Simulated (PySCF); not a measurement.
Computed structure and properties of [Pm(ox)]+

System: [Pm(ox)]+ (singlet in the valence; each metal's 4f electrons, 4 of them, lie in its core potential, out of spins and levels); start: template (C2v). Method: PySCF 2.14.0, RKS PBE0, Pm lcecp-1-SVP with ECP50, O def2-SVP, C def2-SVP; non-relativistic Hamiltonian with scalar-relativistic core potentials where named; density fitting; no spin-orbit coupling.

Input of the relaxation:

```python
mol = gto.M(atom='''
Pm     0.00000     0.00000    -1.23173
O      1.33000    -0.00000     0.89697
O     -1.33000     0.00000     0.89697
C      0.78000    -0.00000     2.04697
C     -0.78000     0.00000     2.04697
O      1.35000    -0.00000     3.14697
O     -1.35000     0.00000     3.14697''',
    basis={'Pm': 'lcecp-1-SVP', 'O': 'def2-SVP', 'C': 'def2-SVP'},
    ecp={'Pm': 'lcecp-1-SVP'},
    charge=1, spin=0)
mf = dft.RKS(mol, xc='PBE0')
mf.grids.atom_grid = (50, 194)  # f atoms: unpruned, at least (60, 302)
mf = mf.density_fit()  # fitting sets: Pm AutoAux, O def2-universal-JKFIT, C def2-universal-JKFIT
mf.conv_tol = 1e-08; mf.max_cycle = 55
mf.kernel(dm0)  # dm0: converged density of the start geometry
# quasi-Newton relaxation in Cartesian coordinates to a largest gradient under 0.00045 Eh/bohr, steps kept in the point group
```

Run from Python with OMP_NUM_THREADS=2; the lines above give its settings. Where DIIS fails, smearing, a level shift and second-order steps follow.
It took 52 s on 2 threads of Intel(R) Xeon(R) Platinum 8488C (Sapphire Rapids), on a shared host, from the converged density of the start.

Course of the relaxation:

```tsv
step	energy above end (eV)	largest force component within the symmetry (eV/Å)
0	3.0038	6.608
1	1.4536	6.403
2	0.1631	2.240
3	0.0442	1.136
4	0.0031	0.232
5	0.0002	0.086
6	0.0000	0.026
7	0.0000	0.005
```

Relaxed geometry (C2v):

```xyz
7

Pm    0.0000    0.0000   -0.8392
O     1.2550    0.0000    0.7815
O    -1.2550    0.0000    0.7815
C     0.7849    0.0000    2.0695
C    -0.7849    0.0000    2.0695
O     1.4458    0.0000    3.0437
O    -1.4458    0.0000    3.0437
```

| contact | Å |
| --- | --- |
| Pm1–O2 (ox) | 2.050 |

On the finer grid (75, 302):

```yaml
HOMO: -11.98 eV
LUMO: -7.77 eV
Dipole_about_the_centre_of_mass: 11.95 D
Set_of_Mulliken_populations_of_Pm1_outside_the_core_potential: s 2.12, p 6.08, d 1.17, f 0.08
D3_BJ_dispersion_energy_not_in_the_energies: -0.153 eV
```

| atom | Mulliken (e) | Löwdin (e) | spin (e) |
| --- | --- | --- | --- |
| Pm1 | 1.55 | 1.29 | 0.00 |
| O2 | -0.46 | -0.22 | 0.00 |
| O3 | -0.46 | -0.22 | 0.00 |
| C4 | 0.26 | 0.09 | 0.00 |
| C5 | 0.26 | 0.09 | 0.00 |
| O6 | -0.08 | -0.02 | 0.00 |
| O7 | -0.08 | -0.02 | 0.00 |

The 4f levels lie in the core potential and are missing. Their spin isn't counted.

On the grid (50, 194), as all that follows. Harmonic modes: a minimum; lowest 92 cm⁻¹ (negative: unstable), highest 1979 cm⁻¹, zero-point energy 0.715 eV.

Rigid scan of ox along the line from its metal:

(distance to the donors' midpoint (Å), energy (eV)): (1.32, 1.950), (1.42, 0.800), (1.52, 0.183), (1.62, 0.000), (1.72, 0.153), (1.82, 0.556), (1.92, 1.134), (2.07, 2.201)

One start shape was tried, so this needn't be the lowest isomer.

An lcecp potential fixes the number of 4f electrons, so in runs with it no electron can move into or out of that shell.
